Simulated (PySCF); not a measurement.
## Structure elucidation problem

The spectra below were simulated for a compound C₈H₉Cl.

¹H NMR (500 MHz, computed): δ 6.30 (s, 1H), 6.15 (s, 1H), 6.03 (m, 1H), 6.02 (m, 1H), 4.49 (s, 2H), 2.32 (s, 3H).

¹³C{¹H} NMR (computed): δ 158.1 (C), 152.9 (C), 152.0 (C), 131.9 (CH), 131.2 (CH2), 127.6 (CH), 46.0 (CH2), 15.8 (CH3).

Calculated, not measured (PySCF): structure optimised with GFN2-xTB, shieldings: GIAO PBE0/pcSseg-1. Non-relativistic Hamiltonian, rapidly exchanging positions averaged, no solvent model, one computed conformer.

Chemical shifts δ = σref − σ; TMS for ¹H (31.72 ppm) and ¹³C (186.93 ppm), all at this level.

Task: Choose the structure that fits.
A. C[C@@]12C=C[C@@H](C1)C(Cl)=C2
B. CCc1cccc(Cl)c1
C. C#CC/C=C\C(C)=C/Cl
D. C=C/C=C1\CC\C1=C\Cl
E. C=C1C=C(C)C(CCl)=C1
F. C/C=C\C=C\C#CCCl

Result: E. 

Rings plus π bonds: 4 (1 ring in the answer). 8 carbon signals for 8 carbons: no two carbons are equivalent. Carbon types of the structure: 3 × C, 2 × CH, 2 × CH2, 1 × CH3, which accounts for all hydrogens. δC 158.1, 152.9, 152.0: fully substituted alkene carbon; the olefinic region. δC 131.9, 127.6: alkene CH; an sp2 carbon of a C=C bond. δC 131.2: terminal =CH2 carbon; the olefinic region. δC 46.0: allylic sp3 CH2 bonded to Cl; the inductive effect lowers its shielding. δH 6.30, 6.15: hydrogen on an alkene CH; attached to an sp2 carbon and in the plane of the double bond.

The others: C=C/C=C1\CC\C1=C\Cl would give 7 signals for carbon-bound and other non-exchanging H, not 6; C#CC/C=C\C(C)=C/Cl has carbons computed at 142.6, 135.4, 134.1, 131.1, 86.9, 77.9, 22.4, 21.9, with a different DEPT pattern; CCc1cccc(Cl)c1 has carbons computed at 153.4, 146.1, 135.4, 134.2, 131.8, 131.1, 34.9, 22.3, with a different DEPT pattern; C/C=C\C=C\C#CCCl has carbons computed at 145.1, 139.5, 135.6, 116.4, 97.8, 96.8, 39.2, 17.4, with a different DEPT pattern; C[C@@]12C=C[C@@H](C1)C(Cl)=C2 would give 7 signals for carbon-bound and other non-exchanging H, not 6.

Carbons that carry Cl, above all several Cl atoms, come out too deshielded, partly because spin–orbit coupling is missing. Shifts are as computed. Against solution values, carbons near 30 ppm lie about +3 ppm off and those near 130 ppm about +5 ppm; carbons on Cl a further +6 ppm. Of 1211 compounds with measured shifts, 218 miss one by over three times the rms of a fit or turn the order of signals round; such compounds aren't used in these exercises. No couplings were computed; multiplicities are counted from neighbouring protons, with m where these are inequivalent, close in shift, in a saturated or five-membered ring or joined by F or P, and br s for small geminal =CH2 splittings.

Timing: 6 timed runs behind this (PBE0/pcSseg-1 NMR shielding; inputs of 18 atoms) needed 31 s to 1.7 min of wall time each (median 50 s), on one thread of Arm Neoverse N1 or Intel Xeon at 2.7 GHz (where recorded). Some hosts were shared, so the times are rough.
